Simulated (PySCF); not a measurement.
Cost against size for one kind of job: PySCF 2.14.0, density-fitted response routines, GIAO PBE0/pcSseg-1 NMR shielding, non-relativistic, gas phase; work: shieldings, ring-centre shieldings, charges and field gradients. Hardware: one thread of an Arm Neoverse V2 (shared host). The host was shared with other jobs, so the times are rough. Peak memory is the resident size of the whole Python process, interpreter and libraries included.

| species (SMILES) | atoms | electrons | basis functions | SCF cycles | wall time | peak memory |
| --- | --- | --- | --- | --- | --- | --- |
| B[C@]1(C=C)C=C1Br | 13 | 76 | 173 | 12 | 21 s | 0.94 GiB |
| O=CO[C@@H]1O[C@@H]1CB(F)F | 15 | 76 | 195 | 14 | ? | ? |
| BBC1=C(n2cccc2)C1 | 19 | 68 | 215 | 14 | ? | ? |
| CPc1ccc(C)cc1 | 20 | 74 | 215 | 14 | 38 s | 1.0 GiB |
| C=C[C@@H]1CCC[Si@]1(F)P | 21 | 86 | 227 | 14 | ? | ? |
| C=[CH][Ge]1(/[CH]=C\F)[CH2]C(=N)[CH2]1 | 20 | 100 | 244 | 12 | 64 s | 1.1 GiB |

**Question.** Estimate the withheld figures.

**Answer.** `O=CO[C@@H]1O[C@@H]1CB(F)F`: 31 s, 0.84 GiB; `BBC1=C(n2cccc2)C1`: 33 s, 0.95 GiB; `C=C[C@@H]1CCC[Si@]1(F)P`: 52 s, 1.1 GiB.

**Question.** Which species took longest, and how many times the shortest run?

**Answer.** `C=[CH][Ge]1(/[CH]=C\F)[CH2]C(=N)[CH2]1`, at 64 s: about 3 times the shortest (21 s).
